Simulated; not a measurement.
All-electron atom: N III in [He] 2s2 3d1 (not the ground configuration). Calculated with a radial shooting solver on a logarithmic mesh with Libxc functionals: non-relativistic Kohn-Sham, LDA (Slater exchange, Perdew-Wang correlation), spin-polarised, spherical densities, point nucleus; open shells are filled with parallel spins first.

Normalised radial functions P(r) = r R(r), r in bohr:

```
   r/bohr * 2p up, o 3d up (the largest magnitude, 0.944, reaches the edge; | marks zero, & curves that meet)
  0.01008 &
  0.01271 &
  0.01603 &
  0.02022 &
   0.0255 &
  0.03216 o*
  0.04056 o*
  0.05115 o *
  0.06451 o  *
  0.08135 o   *
   0.1026 o     *
   0.1294 o        *
   0.1632 o            *
   0.2058 o                 *
   0.2595 |o                      *
   0.3273 |o                              *
   0.4127 | o                                     *
   0.5205 |   o                                           *
   0.6564 |      o                                             *
   0.8278 |         o                                            *
    1.044 |              o                                    *
    1.317 |                    o                     *
     1.66 |                          o   *
    2.094 |                  *            o
    2.641 |        *                        o
     3.33 |  *                           o
      4.2 |*                      o
    5.296 *              o
    6.679 *      o
    8.423 * o
    10.62 &
```

2p up (empty): eigenvalue -47.649 eV, 0 radial nodes, <r> = 1.05 bohr, 90 % of the charge inside 1.73 bohr. 3d up: eigenvalue -11.794 eV, 0 radial nodes, <r> = 3.13 bohr, 90 % of the charge inside 4.81 bohr.

Run time: the calculation behind this took 0.11 s of wall time on one thread (processor not recorded).
